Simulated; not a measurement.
Task: The nobelium ion No79+, 23 electrons, occupied as [Ar] 3d5. Method: non-relativistic Kohn-Sham, PBE, spin-polarised, spherical densities, point nucleus; open shells are filled with parallel spins first (spin-orbit coupling, left out, can overturn this in heavy ions); relativity is left out, which matters for an element this heavy; computed with a radial shooting solver on a logarithmic mesh with Libxc functionals. Some entries of the table are withheld. Estimate them.

orbital,occ.,eigenvalue (eV),<r> (bohr),<1/r> (bohr^-1)
1s up,1,-130831.2,0.01481,101.4
1s down,1,-130830.6,0.01481,101.4
2s up,1,-28241.89,0.06141,24.30
2s down,1,-28198.49,0.06136,24.33
2p up,3,-27648.20,0.05171,24.32
2p down,3,-27617.12,0.05166,24.34
3s up,1,-11294.81,(1),10.15
3s down,1,-11260.86,(2),10.12
3p up,3,-11038.76,0.1370,10.11
3p down,3,-11000.48,0.1373,10.08
3d up,5,-10605.69,0.1175,10.02
3d down,0,-10553.02,0.1177,9.997

Result: 
(1) 3s up <r> (bohr): 0.1456
(2) 3s down <r> (bohr): 0.1458

Run time: the calculation behind this took 0.09 s of wall time on one thread (processor not recorded).
